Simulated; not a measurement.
`C[Si](F)(Cl)C#N` + `O=C=NBCl` → `C[Si](F)(Cl)N=C=O` + `N#CBCl` at 700 K and 1 bar (redistribution).

Program: an electronic-structure code. Geometries: PBE0-D4/def2-TZVP. ΔE: electronic, gas phase. CBS: MP2 limit from def2 TZ/QZ plus the TZ coupled-cluster correction, frozen cores. One conformer a species, not always the lowest.

```
            species  CCSD(T)/CBS energy (Eh)  H − E (kJ/mol)  S (J/(mol·K))
  `C[Si](F)(Cl)C#N`               -981.39630           210.9          478.8
         `O=C=NBCl`               -653.16741           125.6          390.3
`C[Si](F)(Cl)N=C=O`              -1056.62222           234.4          526.0
           `N#CBCl`               -577.94276           101.9          350.1
```

H − E and S are ideal-gas, rigid-rotor, harmonic terms from PBE0-D4/def2-TZVP, for one conformer and one mirror image of each species. 1 Eh = 2625.50 kJ/mol, R = 8.31446 J/(mol·K).

Task: By hand: ΔE, ΔH, ΔS and ΔG.

Result: ΔE = (-1056.62222) + (-577.94276) − (-981.39630) − (-653.16741) = -0.00127 Eh = -3.3 kJ/mol. Δ(H − E) = 234.4 + 101.9 − 210.9 − 125.6 = -0.2, so ΔH = -3.5 kJ/mol. ΔS = 526.0 + 350.1 − 478.8 − 390.3 = 7.0 J/(mol·K). ΔG = -3.5 − 700 × (7.0)/1000 = -8.4 kJ/mol.

Task: By hand: the equilibrium constant, and the temperature at which ΔG would vanish if ΔH and ΔS stayed fixed.

Result: log₁₀ K = −ΔG/(RT ln 10) = 0.6. ΔH and −TΔS have one sign here, so there is no such temperature.

TΔS isn't small against ΔH here. A doubt of 5 kJ/mol in ΔE shifts log₁₀ K by 0.4 here. Other conformers and mirror images would add mixing entropy, several J/(mol·K) or more a flexible species. Modes under 60 cm⁻¹, often nearly free rotors, make the harmonic entropy too high. These are equilibria of isolated gas molecules and say nothing of rates. Largest T1 diagnostic: 0.016 (customary marks: 0.02 for closed shells, 0.045 for open ones).

ΔS is within the doubt of such terms, so its sign, and with it that verdict, could turn.

Wall times of runs on species here (5 to 10 atoms): PBE0-D4/def2-TZVP relaxation (4 runs), 10 to 50 s each on 2 threads, plus one NVIDIA H100 GPU for 2 of the runs; PBE0-D4/def2-TZVP vibrational analysis (4 runs), 28 s to 2.5 min each on 2 threads, plus one NVIDIA H100 GPU for 2 of the runs. The processor was AMD EPYC 7R13 (where recorded). Some hosts and some GPUs were shared, so the times are rough. The program was a development build.
